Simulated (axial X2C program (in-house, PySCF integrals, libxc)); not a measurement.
**CmAt at several levels of theory**

All values were computed with an axial X2C code built on PySCF integrals. Spin-free means the one-electron spin-free X2C Hamiltonian; two-component (2c) means X2C with spin–orbit coupling and atomic mean-field two-electron Coulomb and Gaunt terms, so the difference of the two also holds small scalar two-electron terms. Basis: Cm dyall-cv3z [15s17p11d8f4g], At dyall-cv3z [12s14p10d5f1g] (cores contracted in-house); Gaussian nuclei, density fitting, unrestricted open shells. Masses: Cm 247.070 u, At 209.987 u.

The run was started with this input:
```json
{"zs": [96, 85], "q": 0, "bas": ["dyall-cv3z", "dyall-cv3z"], "levels": ["PBE0", "HF", "B3LYP", "TPSS", "PBE50"], "cc": true, "r0": 3.13, "thr": -1.0, "nmax": 140}
```
```bash
python so2c.py task.json out
```

Keys: zs atomic numbers; q charge; bas basis sets; levels methods; cc coupled cluster on or off; r0 starting distance in Å; thr threshold in hartree for freezing inner shells (an s shell follows its p shell); nmax most natural virtual spinors. HF also brings MP2.

State, spin-free: M_S = 7/2, Λ = 0 (beyond evenly filled blocks: σα, π+α, π-α, δ+α, δ-α, φ+α, φ-α); electrons by block: σα: 32, σβ: 31, π+α: 19, π+β: 18, π-α: 19, π-β: 18, δ+α: 9, δ+β: 8, δ-α: 9, δ-β: 8, φ+α: 3, φ+β: 2, φ-α: 3, φ-β: 2. Fragments: Cm + At.

State, 2c: Ω = 7/2 (⟨Sz⟩ = 3.39, ⟨Lz⟩ = 0.11 at PBE0); electrons by block: 1/2: 50, -1/2: 50, 3/2: 27, -3/2: 27, 5/2: 11, -5/2: 11, 7/2: 3, -7/2: 2. Fragments: Cm + At.

```json
{"Hamiltonian": "spin-free", "level": "PBE0", "Re (Å)": "2.947", "ωe (cm⁻¹)": "129.3", "αe (cm⁻¹)": "3.29e-05", "De (eV)": "3.56", "D0 (eV)": "3.55", "k (mdyn/Å)": "1.12", "μ (D)": "-3.17"}
{"Hamiltonian": "spin-free", "level": "HF", "Re (Å)": "3.069", "ωe (cm⁻¹)": "119.3", "αe (cm⁻¹)": "3.02e-05", "De (eV)": "2.54", "D0 (eV)": "2.53", "k (mdyn/Å)": "0.951", "μ (D)": "-3.82"}
{"Hamiltonian": "spin-free", "level": "CCSD", "Re (Å)": "3.002", "ωe (cm⁻¹)": "127.3", "αe (cm⁻¹)": "3e-05", "De (eV)": "3.30", "D0 (eV)": "3.29", "k (mdyn/Å)": "1.08", "μ (D)": "n/a"}
{"Hamiltonian": "spin-free", "level": "CCSD(T)", "Re (Å)": "2.994", "ωe (cm⁻¹)": "128.2", "αe (cm⁻¹)": "2.96e-05", "De (eV)": "3.40", "D0 (eV)": "3.39", "k (mdyn/Å)": "1.1", "μ (D)": "n/a"}
{"Hamiltonian": "spin-free", "level": "B3LYP", "Re (Å)": "2.984", "ωe (cm⁻¹)": "123.4", "αe (cm⁻¹)": "3.33e-05", "De (eV)": "3.45", "D0 (eV)": "3.44", "k (mdyn/Å)": "1.02", "μ (D)": "-3.58"}
{"Hamiltonian": "spin-free", "level": "TPSS", "Re (Å)": "2.961", "ωe (cm⁻¹)": "122.6", "αe (cm⁻¹)": "3.51e-05", "De (eV)": "3.89", "D0 (eV)": "3.88", "k (mdyn/Å)": "1.01", "μ (D)": "-3.64"}
{"Hamiltonian": "spin-free", "level": "PBE50", "Re (Å)": "2.953", "ωe (cm⁻¹)": "130.9", "αe (cm⁻¹)": "3.21e-05", "De (eV)": "3.44", "D0 (eV)": "3.44", "k (mdyn/Å)": "1.15", "μ (D)": "-3.32"}
{"Hamiltonian": "2c", "level": "PBE0", "Re (Å)": "2.955", "ωe (cm⁻¹)": "127.5", "αe (cm⁻¹)": "3.35e-05", "De (eV)": "2.73", "D0 (eV)": "2.73", "k (mdyn/Å)": "1.09", "μ (D)": "-2.72"}
{"Hamiltonian": "2c", "level": "HF", "Re (Å)": "3.072", "ωe (cm⁻¹)": "118.1", "αe (cm⁻¹)": "3.06e-05", "De (eV)": "1.65", "D0 (eV)": "1.64", "k (mdyn/Å)": "0.932", "μ (D)": "-3.69"}
{"Hamiltonian": "2c", "level": "B3LYP", "Re (Å)": "2.994", "ωe (cm⁻¹)": "121.1", "αe (cm⁻¹)": "3.4e-05", "De (eV)": "2.60", "D0 (eV)": "2.59", "k (mdyn/Å)": "0.981", "μ (D)": "-3.08"}
{"Hamiltonian": "2c", "level": "TPSS", "Re (Å)": "2.967", "ωe (cm⁻¹)": "120.7", "αe (cm⁻¹)": "3.65e-05", "De (eV)": "n/a", "D0 (eV)": "n/a", "k (mdyn/Å)": "0.974", "μ (D)": "-3.17"}
{"Hamiltonian": "2c", "level": "PBE50", "Re (Å)": "2.956", "ωe (cm⁻¹)": "130.0", "αe (cm⁻¹)": "3.26e-05", "De (eV)": "n/a", "D0 (eV)": "n/a", "k (mdyn/Å)": "1.13", "μ (D)": "-2.91"}
```

Correlated methods: 17 electrons correlated (number of frozen shells: Cm 6 s, 5 p, 3 d, 1 f; At 5 s, 4 p, 3 d, 1 f), 389 virtual spin orbitals or spinors in MP2, 139 natural virtuals in coupled cluster.

Dipoles are positive if At is the positive end.

The state is a single determinant with fixed occupations, the lowest that a limited PBE0 search found. De is counted from the lowest determinant-based energies of the atoms at the same level, without counterpoise correction. De is not given where an atomic determinant may have missed its ground term or J level, or where the truncated virtual space spoils (T). Density functionals use the spin component along the axis (collinear). CCSD and (T) use frozen natural virtuals with an MP2 correction for the truncation; (T) itself is uncorrected, so its De runs slightly low. The functionals have no current-density term, which raises determinants with orbital currents, atoms included. With several unpaired electrons one determinant need not be a pure state. At some level and bond length an empty orbital lies below a filled one. Some points did not converge and are left out. This is the top spin component of a Σ state; components of lower Ω are not single determinants and can lie lower. The determinant is spin-polarised beyond a pure state at some levels (its spin-free form has ⟨S²⟩ too high), which makes Re and μ there less reliable. The stretched end of a curve changes character and is left out. With the outer-core shells frozen, correlated bond lengths of heavy atoms tend to come out a few hundredths of an ångström too long.

No reliable constants came from CCSD (2c), CCSD(T) (2c), MP2 (2c), MP2 (spin-free): no minimum in range, unconverged points, a curve that is not smooth, a change of character along it, or the two Hamiltonians disagreeing along it.

Rough cost a point (2c) on 2 thread(s) of a shared host, integrals apart: PBE0 4 s, HF 4 s, B3LYP 4 s, TPSS 5 s, PBE50 4 s.

The whole task took 19 min on 2 threads of Arm Neoverse V2, on a shared host.
